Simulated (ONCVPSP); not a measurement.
## Scattering properties, ONCV potential for phosphorus

* Element: phosphorus (P)
* Generator: ONCVPSP 4.0.1
* Type: optimised norm-conserving Vanderbilt (ONCV)
* Functional: PBEsol
* Relativity: scalar-relativistic
* Frozen core: [Ne]
* Valence charge: 5
* Reference configuration: 3s1.75 3p3.25
* Partial waves: 3s: rc 1.75 bohr, ncon 3, nbas 8, qcut 3.8 1/bohr, 2 projectors, debl 2.8 Ha; 3p: rc 2.05 bohr, ncon 4, nbas 9, qcut 4.2 1/bohr, 1 projector; d scattering state at 0.45 Ha: rc 2.00 bohr, ncon 4, nbas 8, qcut 4.5 1/bohr, 2 projectors, debl 1.8 Ha
* Local potential: polynomial inside 1.20 bohr (lpopt 3, dvloc0 0 Ha)
* Core correction: Teter function, fcfact 4.75, rcfact 1.7

The phase is arctan(r·R′/R) of the radial function R(r), unwrapped; energies in Ha, scanned from -2 to 5 Ha. A pole is an energy at which the radial function vanishes at the test radius. The pseudo phase is shifted by a multiple of π to meet the all-electron one at the reference energy, and phase errors are pseudo minus all-electron; the curves can meet again beyond the range given. Levels narrower than the energy grid can be missing from the lists of poles.

```tsv
channel	radius (bohr)	reference energy (Ha)	poles, all-electron	poles, pseudo	unbroken range about the reference energy with phases within 0.05 rad	phase error 1 Ha above the reference energy (rad)
s	1.77	-0.52	1.28	1.28	below 3.8	-0.000
p	2.08	-0.21	0.92	0.87, 4.61	below 1.5	-0.011
d	2.03	0.45	1.53	1.53	the whole range	-0.000
```

Phases in the p channel:

```tsv
E (Ha)	all-electron	pseudo
-1.98	1.185	1.182
-1.62	1.101	1.098
-1.26	0.951	0.947
-0.90	0.618	0.611
-0.54	-0.182	-0.186
-0.18	-0.973	-0.973
0.18	-1.306	-1.308
0.54	-1.466	-1.472
0.90	-1.566	-1.579
1.26	-1.647	-1.674
1.62	-1.730	-1.790
1.98	-1.838	-2.004
2.34	-2.027	-2.704
2.70	-2.497	-3.990
3.06	-3.557	-4.386
3.42	-4.172	-4.529
3.78	-4.394	-4.606
4.14	-4.501	-4.659
4.50	-4.566	-4.701
4.86	-4.611	-4.739
```

The ONCVPSP run behind this took 2.2 s (wall time) on one thread (processor not recorded).
